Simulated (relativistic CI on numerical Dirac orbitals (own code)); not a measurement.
Inner-shell lines of Es79+

These numbers are calculated, not measured: Dirac-Coulomb-Breit CI, separate exchange-only KLI orbitals for each configuration, QED by a radiative potential, unscaled Slater integrals (own radial code, finite nucleus).

CI space (outside the closed core 1s2 2p6 3s2 3p6): 2s2 3d2, 2s 3d2 4p. Levels of other configurations are missing.

The table holds the strongest lines. The upper levels have an inner-shell vacancy. Auger decay, open to those above the ionisation limit, is not computed, and radiative decays to configurations outside the model are missing too. Absolute energies can be off by a few tenths of a per cent, so close lines can change order. LS names give the leading component, which can be well under half, for lower levels too. Brackets number the levels in order of energy.

| λ (Å) | Upper | Lower | A (s⁻¹) | gA (s⁻¹) |
| --- | --- | --- | --- | --- |
| 0.460024 | 2s 3d2 4p 3G°_3 [11] | 2s2 3d2 3F_2 [1] | 5.69e+14 | 3.98e+15 |
| 0.459947 | 2s 3d2 4p 5G°_4 [16] | 2s2 3d2 3F_3 [3] | 5.46e+14 | 4.91e+15 |
| 0.459946 | 2s 3d2 4p 3G°_5 [21] | 2s2 3d2 1G_4 [5] | 5.66e+14 | 6.22e+15 |
| 0.459858 | 2s 3d2 4p 3F°_4 [24] | 2s2 3d2 1G_4 [5] | 2.83e+14 | 2.55e+15 |
| 0.459813 | 2s 3d2 4p 5D°_4 [40] | 2s2 3d2 3F_4 [7] | 2.66e+14 | 2.40e+15 |
| 0.459801 | 2s 3d2 4p 3G°_3 [23] | 2s2 3d2 3P_2 [4] | 3.54e+14 | 2.48e+15 |
| 0.459798 | 2s 3d2 4p 3G°_5 [41] | 2s2 3d2 3F_4 [7] | 5.67e+14 | 6.24e+15 |
| 0.459705 | 2s 3d2 4p 3D°_3 [45] | 2s2 3d2 1D_2 [8] | 5.71e+14 | 4.00e+15 |
| 0.45968 | 2s 3d2 4p 3H°_4 [26] | 2s2 3d2 1G_4 [5] | 2.96e+14 | 2.67e+15 |
| 0.459603 | 2s 3d2 4p 3G°_3 [29] | 2s2 3d2 1G_4 [5] | 5.35e+14 | 3.75e+15 |
| 0.459366 | 2s 3d2 4p 3D°_3 [46] | 2s2 3d2 3F_4 [7] | 5.68e+14 | 3.98e+15 |
| 0.459337 | 2s 3d2 4p 3G°_4 [47] | 2s2 3d2 3F_4 [7] | 3.10e+14 | 2.79e+15 |
| 0.450486 | 2s 3d2 4p 3F°_2 [37] | 2s2 3d2 3F_2 [1] | 5.30e+14 | 2.65e+15 |
| 0.450478 | 2s 3d2 4p 3G°_3 [38] | 2s2 3d2 3F_2 [1] | 4.11e+14 | 2.88e+15 |
| 0.450367 | 2s 3d2 4p 3G°_4 [56] | 2s2 3d2 3F_3 [3] | 2.78e+14 | 2.50e+15 |
| 0.450335 | 2s 3d2 4p 3F°_4 [84] | 2s2 3d2 3F_4 [7] | 3.41e+14 | 3.07e+15 |
| 0.450291 | 2s 3d2 4p 3D°_3 [85] | 2s2 3d2 3F_4 [7] | 4.10e+14 | 2.87e+15 |
| 0.450289 | 2s 3d2 4p 1F°_3 [71] | 2s2 3d2 1G_4 [5] | 4.96e+14 | 3.47e+15 |
| 0.450195 | 2s 3d2 4p 3H°_5 [75] | 2s2 3d2 1G_4 [5] | 4.13e+14 | 4.54e+15 |
| 0.449974 | 2s 3d2 4p 3G°_5 [91] | 2s2 3d2 3F_4 [7] | 4.10e+14 | 4.50e+15 |

Time and hardware: the calculation behind this took 0.31 s on one thread (processor not recorded).
